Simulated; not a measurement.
Results of a calculation; reference values are marked as such.
Rb+, configuration [Ar] 3d10 4s1.75 4p6 5p0.25 (fractional occupations, a model configuration). Code: a radial shooting solver on a logarithmic mesh with Libxc functionals. Model: Dirac Kohn-Sham, PBE, spin-unpolarised, spherical densities, finite nucleus; open shells fill j = l - 1/2 first; Fermi nuclear charge, rms radius 4.2036 fm.

Spin-orbit splittings of the eigenvalues, e(l+1/2) - e(l-1/2), with zeta = 2 splitting/(2l+1) and mean radii in bohr:

[
 {"shell": "2p", "occ.": "6", "splitting (eV)": "60.78", "zeta (eV)": "40.52", "<r> j=l-1/2": "0.1523", "<r> j=l+1/2": "0.1563"},
 {"shell": "3p", "occ.": "6", "splitting (eV)": "9.132", "zeta (eV)": "6.088", "<r> j=l-1/2": "0.5116", "<r> j=l+1/2": "0.5220"},
 {"shell": "3d", "occ.": "10", "splitting (eV)": "1.551", "zeta (eV)": "0.6203", "<r> j=l-1/2": "0.5229", "<r> j=l+1/2": "0.5267"},
 {"shell": "4p", "occ.": "6", "splitting (eV)": "0.9126", "zeta (eV)": "0.6084", "<r> j=l-1/2": "1.669", "<r> j=l+1/2": "1.705"},
 {"shell": "5p", "occ.": "0.25", "splitting (eV)": "0.07646", "zeta (eV)": "0.05097", "<r> j=l-1/2": "5.494", "<r> j=l+1/2": "5.579"}
]

Cost: the run behind this needed 0.1 s of wall time on one thread (processor not recorded).
